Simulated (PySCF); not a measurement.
In(OH)(OMe)(NH2) (CH₆InNO₂), SMILES C[O][In]([NH2])[OH].

Geometry: B3LYP-D3(BJ)/def2-SVP. The structure was generated by enumeration; whether it is a known compound was not checked. The def2 effective core potentials stand for the cores of In; spin–orbit coupling is left out. One conformer was computed; it need not be the lowest.

Two levels are set side by side: PBE/def2-TZVP (PySCF) and ωB97X/def2-TZVP (PySCF). Same geometry, gas phase. Differences are taken from unrounded values.

```csv
quantity,ωB97X
orbital gap (eV),10.10
highest occupied level (eV),-9.80
lowest empty level (eV),0.29
dipole moment (D),2.47
mean polarisability (bohr³),61.3
```

Q: What does PBE give, and how far is it from ωB97X? (Estimate from the structure and the level; the computed values follow.)

A: 
| quantity | PBE | PBE minus ωB97X |
|---|---|---|
| orbital gap (eV) | 3.30 | -6.79 |
| highest occupied level (eV) | -5.83 | 3.97 |
| lowest empty level (eV) | -2.53 | -2.82 |
| dipole moment (D) | 2.29 | -0.18 |
| mean polarisability (bohr³) | 67.9 | 6.6 |

PBE's occupied levels lie high since its potential decays too fast outside the molecule; exact exchange lowers them and widens the gap. PBE's more diffuse valence density responds more strongly to a field. Differences between two approximate levels are no errors against the true value.

Rough cost on one machine, each run with all the roots and properties that it gave: ωB97X against PBE within a factor of 2.
